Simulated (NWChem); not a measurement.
```
        SMILES          formula  geometry optimised at
-  -----------  ---------------  ---------------------
A  [AlH2][PH2]            AlPH4          PBE0/def2-SVP
B     [Si](C)O  CH4OSi, singlet    PBE-D3(BJ)/def2-SVP
C       C1OCO1           C2H4O2          PBE0/def2-SVP
D     N[SiH2]N           SiN2H6          PBE0/def2-SVP
```

Rank by static isotropic polarisability, lowest first, as NWChem gives it at PBE0/6-31+G*. Flexible species stand in one conformer each, which need not be the lowest.

C (29.2 bohr³), D (41.0 bohr³), B (48.3 bohr³), A (52.9 bohr³)
